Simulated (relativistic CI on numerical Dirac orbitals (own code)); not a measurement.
## No XCV: computed level list

Calculated at this level of theory: Dirac-Coulomb-Breit CI, orbitals from a KLI potential per configuration, QED by a radiative potential, unscaled Slater integrals (own radial code, finite nucleus).

Configuration list (outside the closed core 1s2): 2s²2p⁴, 2s2p⁵, 2p⁶, 2s²2p³3s, 2s²2p³3p, 2s²2p³3d, 2p⁵3s, 2p⁵3p, 2p⁵3d, 2s2p⁴3s, 2s2p⁴3p, 2s²2p³4s, 2s2p⁴3d, 2s²2p³4p, 2s²2p³4d, 2s²2p³4f. Levels of other configurations are missing.

The lowest level is 2s²2p⁴ ³P2, with 67 % of that term; Hund's rules for 2s²2p⁴ give ³P with J = 2, in agreement.

```
No.  Configuration  Term  J  E (10³ cm⁻¹)    %  Landé g
  1         2s²2p⁴    ³P  2             0   67    1.265
  2         2s²2p⁴    ¹S  0           818   66         
  3         2s²2p⁴    ³P  1         53811  100    1.440
  4         2s²2p⁴    ¹D  2         53924   67    1.085
  5          2s2p⁵   ³P°  2         59398  100    1.421
  6          2s2p⁵   ¹P°  1         60524   65    1.111
  7         2s²2p⁴    ³P  0        108389   66         
  8          2s2p⁵   ³P°  0        113486  100         
  9          2s2p⁵   ³P°  1        113839   65    1.220
 10            2p⁶    ¹S  0        120421  100         
 11     2p³(2P°)3s   ³P°  2        129452   50    1.440
 12     2p³(2P°)3s   ¹P°  1        129570   33    1.093
 13     2p³(2P°)3p    ³D  2        131136   26    1.107
 14     2p³(2P°)3p    ³P  1        131146   33    1.425
 15     2p³(2P°)3p    ³D  3        146691   51    1.285
 16     2p³(4S°)3p    ³P  1        146707   34    1.289
 17     2p³(2P°)3p    ³P  2        147081   46    1.283
 18     2p³(2D°)3p    ³P  0        147434   68         
 19     2p³(2P°)3d   ³D°  2        148117   33    1.011
 20     2p³(2P°)3d   ³F°  3        148196   27    1.024
 21     2p³(2P°)3d   ³D°  1        148262   37    1.026
 22     2p³(2P°)3d   ³P°  0        148362   66         
 23     2p³(2P°)3d   ³F°  4        151423   52    1.208
 24     2p³(4S°)3d   ³D°  2        151570   34    1.188
 25     2p³(2P°)3d   ³D°  3        151734   49    1.193
 26     2p³(2P°)3d   ¹P°  1        151921   31    1.094
 27     2p³(4S°)3s   ⁵S°  2        183179   54    1.547
 28     2p³(2D°)3s   ³D°  3        183327  100    1.261
 29     2p³(4S°)3s   ³S°  1        183333   56    1.265
 30     2p³(2D°)3s   ¹D°  2        183461   68    0.977
```

Energies count from the lowest computed level; ° marks odd parity. Percentages are summed over parent terms; the parents shown are those of the largest component, closed shells are left out there.

The mean weight of the leading LS term, summed over parents, in these 30 levels is 58 %, and that of the leading jj configuration (from the same eigenvectors) 100 %, so jj coupling describes them better and the LS labels are nominal.

At this charge energies of transitions that change n are usually good to better than 1 %, and those within a shell (Δn = 0) to a few per cent.

LS names give the leading component of a level, which can be under half, so a name can repeat, a term be missing and a line seem to break the LS rules.

Run time: the calculation behind this took 0.59 s of wall time on one thread (processor not recorded).
